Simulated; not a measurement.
All-electron atom: Am XV in [Hg] 6p1.

Calculated with a radial shooting solver on a logarithmic mesh with Libxc functionals: scalar-relativistic Kohn-Sham, PBEsol, spin-polarised, spherical densities, finite nucleus; open shells are filled with parallel spins first (spin-orbit coupling, left out, can overturn this in heavy ions); Fermi nuclear charge, rms radius 5.9048 fm.

Energy parts (eV):
total: -824684.79
kinetic: 982139.95
electron-nucleus: -2078315.27
Hartree: 284637.62
exchange-correlation: -13147.09

Orbitals (lengths in bohr, moments of r in powers of bohr; r(max) is where P^2 peaks):
| orbital | occ. | eigenvalue (eV) | r(max) |
|---|---|---|---|
| 1s up | 1 | -125615.4 | 0.007666 |
| 1s down | 1 | -125615.3 | 0.007666 |
| 2s up | 1 | -23989.13 | 0.04597 |
| 2s down | 1 | -23989.09 | 0.04597 |
| 2p up | 3 | -19762.69 | 0.03962 |
| 2p down | 3 | -19762.62 | 0.03962 |
| 3s up | 1 | -6311.074 | 0.1304 |
| 3s down | 1 | -6311.019 | 0.1304 |
| 3p up | 3 | -5146.259 | 0.1339 |
| 3p down | 3 | -5146.199 | 0.1339 |
| 3d up | 5 | -4181.235 | 0.1096 |
| 3d down | 5 | -4181.179 | 0.1096 |
| 4s up | 1 | -1824.408 | 0.2896 |
| 4s down | 1 | -1824.325 | 0.2896 |
| 4p up | 3 | -1443.699 | 0.3109 |
| 4p down | 3 | -1443.611 | 0.3109 |
| 4d up | 5 | -1076.844 | 0.3135 |
| 4d down | 5 | -1076.749 | 0.3135 |
| 4f up | 7 | -694.8570 | 0.2701 |
| 4f down | 7 | -694.7600 | 0.2701 |
| 5s up | 1 | -599.8636 | 0.5941 |
| 5s down | 1 | -599.6559 | 0.5942 |
| 5p up | 3 | -477.4452 | 0.6591 |
| 5p down | 3 | -477.2130 | 0.6591 |
| 5d up | 5 | -351.2012 | 0.7324 |
| 5d down | 5 | -350.8359 | 0.7322 |
| 6s up | 1 | -263.3456 | 1.164 |
| 6s down | 1 | -261.8225 | 1.161 |
| 6p up | 1 | -221.6247 | 1.312 |
| 6p down | 0 | -219.8926 | 1.309 |

The highest occupied level is 6p up at -221.62 eV. The spin density at the nucleus is -29.87 e/bohr^3 (1s -3.64, 2s 1.14, 3s 1.10, 4s 0.39, 5s 0.06, 6s -28.92). The electron density at the nucleus is 8.742e+06 e/bohr^3 (large components only). For comparison, the ionisation energy in NIST's Atomic Spectra Database is 242 eV (theoretical). In exact Kohn-Sham theory the highest level is minus the ionisation energy; the functional's error, spin-orbit coupling or QED terms that a run lacks, the filling of open shells and the uncertainty of a tabulated value can all part the two. Spin moment in Bohr magnetons: 1. The density falls to 0.001 e/bohr^3 at r = 2.38 bohr. Summed over all electrons, <r^2> = 20.62 bohr^2, which gives a Langevin (diamagnetic) susceptibility term of -16.3 x 10^-6 cm^3/mol.

The run behind this needed 0.29 s of wall time on one thread (processor not recorded).
